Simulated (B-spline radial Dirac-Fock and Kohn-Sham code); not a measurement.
## Radiative decay of the L1 hole in Es⁺

System: the Es⁺ ion in the configuration [Rn] 5f11 6d1 (not the ground configuration).

The run's input, task.json:

```json
{"items": [{
  "Z": 99,
  "q": 1,
  "cfg": [[1, 0, 2], [2, 0, 2], [2, 1, 6], [3, 0, 2], [3, 1, 6], [3, 2, 10], [4, 0, 2], [4, 1, 6], [4, 2, 10], [4, 3, 14], [5, 0, 2], [5, 1, 6], [5, 2, 10], [5, 3, 11], [6, 0, 2], [6, 1, 6], [6, 2, 1]],
  "A": 252,
  "rrms": 5.8505,
  "do": ["binding", "quiet", "decay"],
  "holes": ["K", "L1", "L2", "L3", "M1", "M2", "M3", "M4", "M5", "N1", "N2", "N3", "N4", "N5", "N6", "N7"]
}]}
```

Command: `python xray_run.py task.json out`

Calculated with a B-spline atomic structure program, using one-electron (LDA, Dirac) transition rates at Dirac-Fock energies.

```
       line  multipole  energy (eV)  rate (s⁻¹)  share (%)
      L1-L3         E1       6409.4    4.53e+14       8.30
Lβ4 (L1-M2)         E1      20225.5    1.97e+15       36.1
Lβ3 (L1-M3)         E1      21522.9    1.39e+15       25.5
      L1-M4         E2      22173.1    1.07e+14       1.95
      L1-M5         E2      22421.5    1.58e+14       2.89
Lγ2 (L1-N2)         E1      25098.7    5.43e+14       9.95
Lγ3 (L1-N3)         E1      25452.2    4.60e+14       8.43
      L1-N4         E2      25759.0    1.90e+13      0.348
      L1-N5         E2      25822.1    3.07e+13      0.563
      L1-O2         E1      26434.7    1.43e+14       2.62
Lγ4 (L1-O3)         E1      26523.7    1.24e+14       2.27
      L1-O4         E2      26644.8    3.83e+12     0.0701
      L1-O5         E2      26658.2    6.25e+12      0.114
      L1-P2         E1      26756.6    2.43e+13      0.445
      L1-P3         E1      26770.9    1.84e+13      0.336
```

The listed lines hold 100.0 % of the radiative rate. The radiative width is 3.59 eV in the length form and 3.63 eV in the velocity form; the two differ because the transition energies are not eigenvalue differences of the potential that gave the orbitals.
